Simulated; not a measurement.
Species: Ce3+. Configuration: [Xe] 4f1 (the NIST ground configuration). All-electron calculation, Dirac Kohn-Sham, PW91, spin-unpolarised, spherical densities, point nucleus; open shells fill j = l - 1/2 first. Program: a radial shooting solver on a logarithmic mesh with Libxc functionals.

Normalised radial functions P(r) = r R(r) (large component), r in bohr:

r	4d3/2	4d5/2	5p3/2
0.002047	0.0001	0.0000	0.0018
0.00273	0.0001	0.0001	0.0032
0.003641	0.0003	0.0002	0.0054
0.004895	0.0005	0.0004	0.0093
0.006529	0.0012	0.0008	0.0156
0.008708	0.0024	0.0019	0.0257
0.01161	0.0052	0.0042	0.0414
0.01549	0.0109	0.0092	0.0648
0.02066	0.0224	0.0197	0.0973
0.02756	0.0453	0.0408	0.1380
0.03675	0.0882	0.0812	0.1807
0.04902	0.1635	0.1533	0.2094
0.06538	0.2834	0.2698	0.1977
0.0879	0.4536	0.4377	0.1126
0.1172	0.6306	0.6164	-0.0475
0.1564	0.7298	0.7237	-0.2290
0.2086	0.6179	0.6266	-0.3068
0.2782	0.1969	0.2221	-0.1593
0.371	-0.4629	-0.4292	0.1800
0.4948	-1.0720	-1.0456	0.4489
0.66	-1.2928	-1.2857	0.3420
0.8803	-1.0482	-1.0588	-0.1508
1.174	-0.5946	-0.6104	-0.6835
1.566	-0.2313	-0.2420	-0.8900
2.105	-0.0548	-0.0587	-0.6922
2.808	-0.0075	-0.0083	-0.3472
3.745	-0.0005	-0.0006	-0.1101
4.995	0.0000	0.0000	-0.0185
6.662	0.0000	0.0000	-0.0014

4d3/2: eigenvalue -135.84 eV, 1 radial node at r = 0.305 bohr, <r> = 0.739 bohr, 90 % of the charge inside 1.11 bohr. 4d5/2: eigenvalue -132.53 eV, 1 radial node at r = 0.309 bohr, <r> = 0.748 bohr, 90 % of the charge inside 1.12 bohr. 5p3/2: eigenvalue -45.076 eV, 3 radial nodes at r = 0.109, 0.322, 0.816 bohr, <r> = 1.74 bohr, 90 % of the charge inside 2.51 bohr.

Run time: the calculation behind this took 0.22 s on one thread (processor not recorded).
